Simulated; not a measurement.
Calculated with an electronic-structure code (gas phase, PBE0-D4/def2-TZVP geometries, no zero-point term in ΔE). CCSD(T)/CBS adds triple-zeta CCSD(T) − MP2 to the extrapolated MP2 energy (def2 sets, frozen cores). This one scheme is used for every species. DFT in def2-TZVPP. B3LYP here is the variant with VWN-RPA as its local correlation; programs differ in this. Elements past krypton have def2 core potentials. For Sn outer-core shells are correlated without core-valence functions, which leaves a few kJ/mol of doubt a bond. Each species was taken in one conformer, which may not be the lowest.

Consider the formal exchange of groups at the Si–O bond: `CO[SiH2][SnH3]` + `C=S` → `S=C[SiH2][SnH3]` + CH₃OH.

`CO[SiH2][SnH3]`:

Z-matrix (Å, degrees):
```
C
O 1 1.408
H 1 1.096 2 111.5
H 1 1.097 2 111.6 3 121.4
H 1 1.091 2 108.2 3 -119.3
Si 2 1.646 1 122.8 3 -59.9
Sn 6 2.576 2 112.1 1 -60.8
H 6 1.483 2 106.0 1 178.5
H 6 1.493 2 110.5 1 60.3
H 7 1.711 6 111.9 2 61.4
H 7 1.709 6 110.2 2 -179.2
H 7 1.709 6 111.8 2 -59.2
```

`C=S`:

Z-matrix (Å, degrees):
```
C
S 1 1.599
H 1 1.090 2 122.2
H 1 1.090 2 122.2 3 -180.0
```

`S=C[SiH2][SnH3]`:

Cartesian coordinates in Å:
```
S -3.033 -0.435 0.147
C -1.686 -0.525 -0.736
Si -0.312 0.748 -0.669
Sn 1.476 -0.172 0.935
H -1.534 -1.400 -1.377
H -0.850 2.039 -0.178
H 0.289 0.911 -2.022
H 2.008 -1.703 0.397
H 0.820 -0.339 2.500
H 2.822 0.876 1.003
```

CH₃OH:

Cartesian coordinates in Å:
```
C 0.075 0.279 0.208
O -0.732 -0.610 -0.529
H -0.590 1.023 0.649
H 0.803 0.804 -0.422
H 0.612 -0.222 1.023
H -0.168 -1.274 -0.929
```

| level | ΔE (kJ/mol) |
| --- | --- |
| B3LYP-D4 | 79.3 |
| ωB97X-V | 81.8 |
| ωB97M-V | 81.0 |
| HF/def2-TZVPP | 96.5 |
| MP2/def2-TZVPP | 78.3 |
| CCSD/def2-TZVPP | 83.1 |
| HF/CBS(def2) | 97.5 |
| MP2/CBS(def2) | 76.3 |

Question: What does CCSD(T)/CBS give? (An estimate is asked.)

Answer: The calculation gave: +78.1 kJ/mol. The listed levels differ from it by 1.2, 3.7, 2.9, 18.4, 0.2, 5.0, 19.4, -1.8 kJ/mol.

Largest T1 diagnostic among the species: 0.016.

In def2-TZVPP, CCSD(T) changes the Hartree–Fock value by −16.4 kJ/mol (the triples alone add −3.1 kJ/mol) and MP2 changes it by −18.2 kJ/mol. From PBE to PBE0 (25 % exact exchange), in def2-TZVPP and without D4, ΔE moves by +4.8 kJ/mol.

CCSD(T)/CBS has its own doubt, a few kJ/mol and more with outer-core shells, so smaller differences from it don't rank the levels.

Wall-clock times of runs on species here (4 to 12 atoms): PBE0-D4/def2-TZVPP single point (4 runs), 0.6 to 3.9 s each; B3LYP-D4/def2-TZVPP single point (4 runs), 0.85 to 6.5 s each; wB97X-V/def2-TZVPP single point (4 runs), 1.9 to 11 s each; wB97M-V/def2-TZVPP single point (4 runs), 2.6 to 16 s each; PBE0-D4/def2-TZVP relaxation (4 runs), 3.9 to 70 s each; CCSD(T)/def2-TZVPP single point (4 runs), 1.8 s to 3.5 min each. They ran on 2 to 4 threads of Arm Neoverse V1 or Arm Neoverse V2 (where recorded). Some hosts were shared with other jobs. The program was a development build.
